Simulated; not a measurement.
Program: an electronic-structure code.

Input file:

```yaml
crystal:
  periodic: [false, false, false]
  atoms:
    - { symbol: Ta, position_ang: [-0.598946, 0.137927, 0.209888] }
    - { symbol: Cl, position_ang: [1.842904, 0.038613, 0.364127] }
    - { symbol: O, position_ang: [-0.614444, -0.334026, 2.024505] }
    - { symbol: H, position_ang: [-0.000863, -0.694313, 2.671079] }
    - { symbol: O, position_ang: [-0.493959, -1.242146, -0.988046] }
    - { symbol: H, position_ang: [0.264781, -1.839699, -1.312211] }
    - { symbol: F, position_ang: [-0.320494, 1.879438, -0.433556] }
    - { symbol: Cl, position_ang: [-2.904736, 0.432148, 0.10854] }
    - { symbol: O, position_ang: [1.652536, -2.426833, -1.579865] }
    - { symbol: H, position_ang: [1.98219, -2.203224, -2.459063] }
    - { symbol: H, position_ang: [2.132233, -1.830087, -0.975696] }
basis:
  gaussian: { orbitals: def2-SVP }
hamiltonian:
  xc: pbe0
  dispersion: d4
neb:
  order_check: false
  images: 5
  f_tol: 0.05
  max_iterations: 8
  final_atoms:
    - { symbol: Ta, position_ang: [-0.53458955, -0.18922683, -0.00838375] }
    - { symbol: Cl, position_ang: [3.11190008, -1.47150193, -1.38855274] }
    - { symbol: O, position_ang: [-0.69029162, -0.63892348, 1.7854764] }
    - { symbol: H, position_ang: [-0.20317585, -0.88605954, 2.57659567] }
    - { symbol: O, position_ang: [1.12731252, 0.58369925, -0.32715481] }
    - { symbol: H, position_ang: [1.96215439, 0.24339924, -0.71530176] }
    - { symbol: F, position_ang: [-1.38556995, 1.48806609, -0.06880183] }
    - { symbol: Cl, position_ang: [-2.40311281, -1.01067023, -1.20263264] }
    - { symbol: O, position_ang: [0.31917962, -1.83140862, -0.74140779] }
    - { symbol: H, position_ang: [-0.19536521, -2.53780092, -1.1503298] }
    - { symbol: H, position_ang: [1.83276039, -1.83177501, -1.12980495] }
  initial_path:
    images:
      - { positions_ang: [[-0.598946, 0.137927, 0.209888], [1.842904, 0.038613, 0.364127], [-0.614444, -0.334026, 2.024505], [-0.000863, -0.694313, 2.671079], [-0.493959, -1.242146, -0.988046], [0.264781, -1.839699, -1.312211], [-0.320494, 1.879438, -0.433556], [-2.904736, 0.432148, 0.10854], [1.652536, -2.426833, -1.579865], [1.98219, -2.203224, -2.459063], [2.132233, -1.830087, -0.975696]] }
      - { positions_ang: [[-0.38554854, 0.0994875, 0.12870041], [2.17569568, -0.04010606, 0.31568891], [-0.45533872, -0.20230121, 2.00902502], [-0.16480408, -0.73853155, 2.54806503], [-0.25609903, -0.8334078, -1.34050221], [0.03090893, -1.45331523, -1.68459808], [-0.47503461, 1.84093806, -0.33577617], [-2.38814677, -0.38292079, 0.03286853], [1.33871299, -2.27291808, -1.39489559], [1.44612278, -2.38372997, -1.79887953], [2.07473338, -1.71539686, -0.84999432]] }
      - { positions_ang: [[-0.17215109, 0.061048, 0.04751281], [2.50848735, -0.11882513, 0.26725081], [-0.29623344, -0.07057641, 1.99354504], [-0.32874516, -0.7827501, 2.42505106], [-0.01823907, -0.42466959, -1.69295842], [-0.20296314, -1.06693146, -2.05698515], [-0.62957523, 1.80243811, -0.23799634], [-1.87155753, -1.19798958, -0.04280293], [1.02488998, -2.11900317, -1.20992618], [0.91005556, -2.56423594, -1.13869606], [2.01723377, -1.60070673, -0.72429265]] }
      - { positions_ang: [[0.04124637, 0.02260849, -0.03367478], [2.84127903, -0.19754419, 0.21881272], [-0.13712816, 0.06114838, 1.97806506], [-0.49268624, -0.82696864, 2.30203709], [0.2196209, -0.01593139, -2.04541463], [-0.43683522, -0.68054769, -2.42937223], [-0.78411584, 1.76393817, -0.14021651], [-1.3549683, -2.01305838, -0.1184744], [0.71106697, -1.96508825, -1.02495676], [0.37398834, -2.74474191, -0.47851259], [1.95973415, -1.48601659, -0.59859097]] }
      - { positions_ang: [[-0.15069894, -0.04800328, -0.02524444], [2.93148604, -0.62219677, -0.31697577], [-0.32151598, -0.17220891, 1.91386884], [-0.39618277, -0.84666561, 2.39355661], [0.52218477, 0.18394549, -1.47266135], [0.36282799, -0.37256538, -1.85801541], [-0.98460054, 1.67198081, -0.11641162], [-1.7043498, -1.67892899, -0.47986048], [0.58043785, -1.92052838, -0.93044044], [0.18420382, -2.67576158, -0.70245166], [1.91740956, -1.6012694, -0.7756623]] }
      - { positions_ang: [[-0.34264424, -0.11861506, -0.01681409], [3.02169306, -1.04684935, -0.85276426], [-0.5059038, -0.4055662, 1.84967262], [-0.29967931, -0.86636258, 2.48507614], [0.82474864, 0.38382237, -0.89990808], [1.16249119, -0.06458307, -1.28665858], [-1.18508525, 1.58002345, -0.09260672], [-2.05373131, -1.34479961, -0.84124656], [0.44980873, -1.8759685, -0.83592412], [-0.00558069, -2.60678125, -0.92639073], [1.87508498, -1.71652221, -0.95273362]] }
      - { positions_ang: [[-0.53458955, -0.18922683, -0.00838375], [3.11190008, -1.47150193, -1.38855274], [-0.69029162, -0.63892348, 1.7854764], [-0.20317585, -0.88605954, 2.57659567], [1.12731252, 0.58369925, -0.32715481], [1.96215439, 0.24339924, -0.71530176], [-1.38556995, 1.48806609, -0.06880183], [-2.40311281, -1.01067023, -1.20263264], [0.31917962, -1.83140862, -0.74140779], [-0.19536521, -2.53780092, -1.1503298], [1.83276039, -1.83177501, -1.12980495]] }
  spring: -5.0
```

Launched with:

```bash
$ dft run input.yaml --threads 4 --pin off --max-ram 5120MiB --backend cpu --events-out ev --progress --plain --runs-dir out
```

Problem. What does the program answer?

Solution. The program refused the input.

```
Error: invalid value for `neb.spring`: must be finite and > 0; got -5 eV/Å²
```

Timing: the PBE0-D4/def2-SVP path search behind this (11 atoms in its input) lasted 0.03 s of wall time on 4 threads of Arm Neoverse V1. The host was shared, so the time is rough. The program was a development build.
